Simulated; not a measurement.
Results of a calculation; reference values are marked as such.
Lu2+, configuration [Kr] 4d10 4f14 5s2 5p5 6s1 5f1 (not the ground configuration).

Level of theory: Dirac Kohn-Sham, LDA (Slater exchange, Perdew-Zunger correlation), spin-unpolarised, spherical densities, point nucleus; open shells fill j = l - 1/2 first (a radial shooting solver on a logarithmic mesh with Libxc functionals).

Energy parts (hartree):
total: -14569.8331
kinetic: 16240.9798
electron-nucleus: -36178.3750
Hartree: 5659.8606
exchange-correlation: -292.2984

Orbitals (lengths in bohr, moments of r in powers of bohr; r(max) is where P^2 peaks; r(90%) holds 90 % of the orbital's charge):
| orbital | occ. | eigenvalue (hartree) | <r^2> | r(90%) | r(max) |
|---|---|---|---|---|---|
| 1s1/2 | 2 | -2320.254 | 0.0005126 | 0.0351 | 0.01214 |
| 2s1/2 | 2 | -395.5907 | 0.007868 | 0.127 | 0.06954 |
| 2p1/2 | 2 | -377.7286 | 0.005645 | 0.112 | 0.05193 |
| 2p3/2 | 4 | -336.7013 | 0.006854 | 0.122 | 0.05846 |
| 3s1/2 | 2 | -90.38259 | 0.05167 | 0.312 | 0.1961 |
| 3p1/2 | 2 | -82.46892 | 0.04758 | 0.304 | 0.1839 |
| 3p3/2 | 4 | -73.72005 | 0.05430 | 0.324 | 0.1975 |
| 3d3/2 | 4 | -60.24957 | 0.04239 | 0.296 | 0.1551 |
| 3d5/2 | 6 | -58.33769 | 0.04424 | 0.302 | 0.1589 |
| 4s1/2 | 2 | -18.76195 | 0.2586 | 0.688 | 0.4467 |
| 4p1/2 | 2 | -15.54156 | 0.2684 | 0.707 | 0.4474 |
| 4p3/2 | 4 | -13.54475 | 0.3059 | 0.755 | 0.4764 |
| 4d3/2 | 4 | -8.24266 | 0.3406 | 0.815 | 0.4759 |
| 4d5/2 | 6 | -7.87833 | 0.3553 | 0.832 | 0.4852 |
| 4f5/2 | 6 | -1.37939 | 0.6378 | 1.20 | 0.4653 |
| 4f7/2 | 8 | -1.32267 | 0.6638 | 1.22 | 0.4708 |
| 5s1/2 | 2 | -3.22150 | 1.504 | 1.66 | 1.039 |
| 5p1/2 | 2 | -2.30817 | 1.858 | 1.87 | 1.123 |
| 5p3/2 | 3 | -2.03531 | 2.155 | 2.01 | 1.208 |
| 5d3/2 | 0 | -0.87226 | 4.346 | 2.95 | 1.580 |
| 5d5/2 | 0 | -0.84765 | 4.551 | 3.02 | 1.619 |
| 5f5/2 | 1 | -0.24167 | 29.78 | 7.63 | 4.459 |
| 5f7/2 | 0 | -0.24111 | 29.98 | 7.65 | 4.479 |
| 6s1/2 | 1 | -0.80427 | 9.019 | 4.06 | 2.580 |
| 6p1/2 | 0 | -0.60040 | 12.40 | 4.78 | 3.006 |
| 6p3/2 | 0 | -0.55974 | 13.95 | 5.06 | 3.208 |

The highest occupied level is 5f5/2 at -6.576 eV. The configuration is held as typed, so some empty levels lie below it. The density falls to 0.001 e/bohr^3 at r = 4.72 bohr. Summed over all electrons, <r^2> = 67.80 bohr^2, which gives a Langevin (diamagnetic) susceptibility term of -53.7 x 10^-6 cm^3/mol.

Timing: the calculation behind this took 0.19 s of wall time on one thread (processor not recorded).
